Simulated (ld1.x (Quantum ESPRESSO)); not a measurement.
# Logarithmic derivatives: Pm (Z = 61), TM semilocal

ld1.x (Quantum ESPRESSO) 7.5 input, shortened:

```
&input
   title='Pm', zed=61., rel=1, dft='PBE', iswitch=3,
   config='[Xe] 4f4 5d1 6s2 6p0'
 /
 &inputp
   pseudotype=1, tm=.true., lloc=3,
   nlcc=.true., new_core_ps=.true., rcore=1.15
 /
4
5S  1  0   2.00   0.00  1.65  1.65  0.0
5P  2  1   6.00   0.00  1.60  1.60  0.0
5D  3  2   1.00   0.00  3.25  3.25  0.0
4F  4  3   4.00   0.00  1.10  1.10  0.0
 &test
   configts(1)='4f4 5s2 5p6 5d1 6s2 6p0'
 /
```

Occupied shells without a wave of their own: 6s. They enter only through the test configuration that unscreens the potential, and ld1.x also counts them in the model core charge.

The phase is arctan(r·u′/u) with u = r·R(r), unwrapped; energies in Ry, scanned from -5 to 5 Ry. A pole is an energy at which the radial function vanishes at the test radius. The pseudo phase is shifted by a multiple of π to meet the all-electron one at the reference energy, and phase errors are pseudo minus all-electron; the curves can meet again beyond the range given. Levels narrower than the energy grid can be missing from the lists of poles. n/a: not evaluated, since a narrow level or a reset projector energy made the automatic matching unsafe.

For each channel, where are the poles, and over which energies does the pseudopotential scatter like the atom?

| channel | radius (bohr) | reference energy (Ry) | poles, all-electron | poles, pseudo | unbroken range about the reference energy with phases within 0.05 rad | phase error 1 Ry above the reference energy (rad) |
| --- | --- | --- | --- | --- | --- | --- |
| s | 3.56 | -3.32 | -3.31, 1.10 | -3.31, 1.02 | below -0.4 | -0.000 |
| p | 3.56 | -1.86 | -1.82, 2.01 | -1.82, 1.97 | below 3.7 | -0.000 |
| d | 3.56 | -0.21 | 0.15, 3.69 | 0.15, 3.67 | below 1.5 | +0.004 |
| f | 3.56 | -0.55 | 2.24 | -0.54, 2.26 | n/a | n/a |

ld1.x takes every shell without a wave as core, so the model core holds the 6s electrons as well and exchange and correlation see them twice. This cancels in the reference configuration, but the file is broken for other ones, and its errors say nothing about a proper core correction.

Phases in the s channel:

| E (Ry) | all-electron | pseudo |
| --- | --- | --- |
| -5.00 | 1.435 | 1.435 |
| -4.74 | 1.431 | 1.431 |
| -4.48 | 1.425 | 1.425 |
| -4.22 | 1.419 | 1.419 |
| -3.96 | 1.412 | 1.412 |
| -3.70 | 1.402 | 1.402 |
| -3.44 | 1.375 | 1.375 |
| -3.18 | -1.726 | -1.726 |
| -2.92 | -1.749 | -1.749 |
| -2.66 | -1.763 | -1.763 |
| -2.40 | -1.778 | -1.778 |
| -2.14 | -1.796 | -1.797 |
| -1.88 | -1.819 | -1.819 |
| -1.62 | -1.849 | -1.850 |
| -1.36 | -1.892 | -1.893 |
| -1.10 | -1.957 | -1.959 |
| -0.84 | -2.071 | -2.077 |
| -0.58 | -2.319 | -2.337 |
| -0.32 | -2.996 | -3.064 |
| -0.06 | -3.966 | -4.022 |
| 0.20 | -4.375 | -4.403 |
| 0.46 | -4.542 | -4.561 |
| 0.72 | -4.632 | -4.647 |
| 0.98 | -4.690 | -4.705 |
| 1.24 | -4.735 | -4.750 |
| 1.50 | -4.773 | -4.790 |
| 1.76 | -4.810 | -4.831 |
| 2.02 | -4.849 | -4.879 |
| 2.28 | -4.897 | -4.943 |
| 2.54 | -4.963 | -5.045 |
| 2.80 | -5.070 | -5.249 |
| 3.06 | -5.285 | -5.820 |
| 3.32 | -5.859 | -6.906 |
| 3.58 | -6.878 | -7.399 |
| 3.84 | -7.366 | -7.580 |
| 4.10 | -7.554 | -7.671 |
| 4.36 | -7.648 | -7.726 |
| 4.62 | -7.706 | -7.764 |
| 4.88 | -7.745 | -7.793 |

The run behind this needed 3.8 s (wall time) on one thread (processor not recorded).
